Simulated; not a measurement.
Compare A (`[SiH3][AlH][CH2]CCl`) with its isomer B (`[SiH3][CH2][AlH][CH2]Cl`).

Gas-phase electronic energies from the program, PBE0-D4/def2-TZVP geometries. CCSD(T)/CBS adds triple-zeta CCSD(T) − MP2 to the extrapolated MP2 energy (def2 sets, frozen cores). DFT in def2-TZVPP. B3LYP here is the variant with VWN-RPA as its local correlation; programs differ in this. Each species was taken in one conformer, which may not be the lowest. Close contacts that the SMILES don't draw, and that count in the energies: Cl···Al 2.48 Å in `[SiH3][CH2][AlH][CH2]Cl`.

Question: Which is lower in electronic energy at CCSD(T)/CBS, and by how much? (Estimate.)

Answer: The calculation gave: B, by 13.8 kcal/mol.

Question: Give E(B) − E(A) in kcal/mol with PBE-D4, B3LYP-D4, ωB97M-V, PBE0-D4, CCSD(T)/def2-TZVPP, MP2/def2-TZVPP, B2PLYP. (Best estimate.)

Answer: the program gave: PBE-D4 -11.0, B3LYP-D4 -12.9, ωB97M-V -15.8, PBE0-D4 -11.6, CCSD(T)/def2-TZVPP -13.5, MP2/def2-TZVPP -15.6, B2PLYP -13.6. None reverses the order clearly.

Largest T1 diagnostic: 0.011.

In def2-TZVPP, CCSD(T) changes the Hartree–Fock value by −1.3 kcal/mol (the triples alone add −0.5 kcal/mol) and MP2 changes it by −3.4 kcal/mol. The D4 term adds −0.8 kcal/mol with B3LYP and −0.4 kcal/mol with PBE0; it sums over pairs of atoms, weighted by their polarisabilities, and B3LYP, whose exchange is more repulsive, gets the larger term.

Wall times of runs on species here (13 atoms): PBE-D4/def2-TZVPP single point (2 runs), 1.3 to 3.6 s each; B3LYP-D4/def2-TZVPP single point (2 runs), 2.5 to 8 s each; wB97M-V/def2-TZVPP single point (2 runs), 5.5 to 18 s each; CCSD(T)/def2-TZVPP single point (2 runs), 70 s to 4.8 min each. They ran on 4 threads of AMD EPYC 9R45 or Arm Neoverse V1. The hosts were shared, and the program was a development build.
